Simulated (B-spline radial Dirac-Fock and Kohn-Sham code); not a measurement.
# Electron momentum distribution of Ra³⁺: Compton profiles

System: radium as Ra³⁺ in the configuration [Xe] 4f14 5d10 6s2 6p5.

The run's input, task.json:

```json
{"items": [{
  "Z": 88,
  "q": 3,
  "cfg": [[1, 0, 2], [2, 0, 2], [2, 1, 6], [3, 0, 2], [3, 1, 6], [3, 2, 10], [4, 0, 2], [4, 1, 6], [4, 2, 10], [4, 3, 14], [5, 0, 2], [5, 1, 6], [5, 2, 10], [6, 0, 2], [6, 1, 5]],
  "A": 226,
  "rrms": 5.7211,
  "do": ["scatter"],
  "s": [0.0, 0.05, 0.06, 0.08, 0.1, 0.13, 0.17, 0.21, 0.27, 0.34, 0.43, 0.55, 0.7, 0.89, 1.12, 1.43, 1.81, 2.29, 2.91, 3.69, 4.68, 5.94, 7.53],
  "pz": [0, 0.1, 0.2, 0.3, 0.4, 0.5, 0.6, 0.8, 1.0, 1.2, 1.4, 1.6, 1.8, 2.0, 2.5, 3.0, 4.0, 5.0, 7.0, 10.0, 15.0, 20.0, 30.0, 40.0, 60.0, 100.0],
  "hv_scatter": [1000, 2000, 5000, 10000, 17479.3, 20000, 50000, 500000]
}]}
```

Run with: `python xray_run.py task.json out`

Calculated with a radial B-spline solver, using the impulse approximation on configuration-average Dirac-Fock orbitals. pz is in atomic units of momentum; subshell profiles are per electron, for a selection of subshells; open shells are spread over both j values by their weights.

| pz | J total | J 1s1/2 | J 4p1/2 | J 5d3/2 | J 6p3/2 |
| --- | --- | --- | --- | --- | --- |
| 0 | 9.812 | 0.00796 | 0.0782 | 0.164 | 0.478 |
| 0.1 | 9.784 | 0.00796 | 0.0782 | 0.164 | 0.478 |
| 0.2 | 9.698 | 0.00796 | 0.0782 | 0.164 | 0.476 |
| 0.3 | 9.548 | 0.00796 | 0.0782 | 0.164 | 0.470 |
| 0.4 | 9.330 | 0.00796 | 0.0782 | 0.164 | 0.455 |
| 0.5 | 9.046 | 0.00796 | 0.0782 | 0.164 | 0.430 |
| 0.6 | 8.705 | 0.00796 | 0.0782 | 0.164 | 0.393 |
| 0.8 | 7.932 | 0.00796 | 0.0782 | 0.163 | 0.295 |
| 1 | 7.178 | 0.00796 | 0.0781 | 0.162 | 0.192 |
| 1.2 | 6.557 | 0.00795 | 0.0779 | 0.160 | 0.111 |
| 1.4 | 6.088 | 0.00795 | 0.0777 | 0.155 | 0.0601 |
| 1.6 | 5.728 | 0.00795 | 0.0773 | 0.149 | 0.0350 |
| 1.8 | 5.422 | 0.00795 | 0.0768 | 0.140 | 0.0257 |
| 2 | 5.131 | 0.00795 | 0.0762 | 0.129 | 0.0236 |
| 2.5 | 4.400 | 0.00794 | 0.0737 | 0.0971 | 0.0222 |
| 3 | 3.730 | 0.00794 | 0.0700 | 0.0650 | 0.0156 |
| 4 | 2.855 | 0.00792 | 0.0587 | 0.0225 | 0.00426 |
| 5 | 2.405 | 0.00790 | 0.0445 | 0.00789 | 0.00202 |
| 7 | 1.742 | 0.00784 | 0.0194 | 0.00539 | 0.00152 |
| 10 | 1.016 | 0.00772 | 0.00599 | 0.00260 | 0.000284 |
| 15 | 0.5011 | 0.00743 | 0.00477 | 0.000396 | 0.000169 |
| 20 | 0.2853 | 0.00706 | 0.00201 | 0.000342 | 5.74e-05 |
| 30 | 0.1135 | 0.00613 | 0.000321 | 0.000138 | 1.26e-05 |
| 40 | 0.05406 | 0.00511 | 0.000291 | 3.57e-05 | 1.03e-05 |
| 60 | 0.01761 | 0.00327 | 0.000117 | 2.83e-06 | 2.71e-06 |
| 100 | 0.004031 | 0.00120 | 1.38e-05 | < 1e-6 | < 1e-6 |

J(0) = 9.812. The 6p3/2 subshell gives the largest part, 16 %.

Mean momentum ⟨p⟩ by subshell (a.u.): 1s1/2 102, 2s1/2 36.5, 2p1/2 47.5, 2p3/2 39.2, 3s1/2 18.2, 3p1/2 21.7, 3p3/2 19.2, 3d3/2 23.1, 3d5/2 22.3, 4s1/2 9.64, 4p1/2 10.9, 4p3/2 9.82, 4d3/2 11.0, 4d5/2 10.7, 4f5/2 11.5, 4f7/2 11.4, 5s1/2 4.61, 5p1/2 4.93, 5p3/2 4.46, 5d3/2 4.43, 5d5/2 4.28, 6s1/2 1.90, 6p1/2 1.94, 6p3/2 1.74.
